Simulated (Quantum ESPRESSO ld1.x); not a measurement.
The numbers below are computed, except where a source is named.
Question: The aim is neutral uranium in [Rn] 5f3 6d1 7s2. This ld1.x (Quantum ESPRESSO 7.5) run was made with `OMP_NUM_THREADS=1 ld1.x < ld1.in > ld1.out`. Can the result be used? Name any fault.

```
 &input
    zed=92.0,
    iswitch=1,
    rel=1,
    dft='BLYP',
    config='[Rn] 5f3 6d1 7s2 1p1',
    prefix='ld1',
    max_out_wfc=37,
    file_charge='ld1.rho',
 /
```

Output (excerpt):

```
     Program LD1 v.7.5 starts

 %%%%%%%%%%%%%%%%%%%%%%%%%%%%%%%%%%%%%%%%%%%%%%%%%%%%%%%%%%%%%%%%%%%%%%%%%%%%%%
     Error in routine el_config (19):
     main/angular quantum number mismatch
 %%%%%%%%%%%%%%%%%%%%%%%%%%%%%%%%%%%%%%%%%%%%%%%%%%%%%%%%%%%%%%%%%%%%%%%%%%%%%%

     stopping ...
```

Answer: No (refused). The line at issue: config='[Rn] 5f3 6d1 7s2 1p1'. The program stops in el_config with "main/angular quantum number mismatch": l must be smaller than n. The sound input gives -27980.333 hartree.
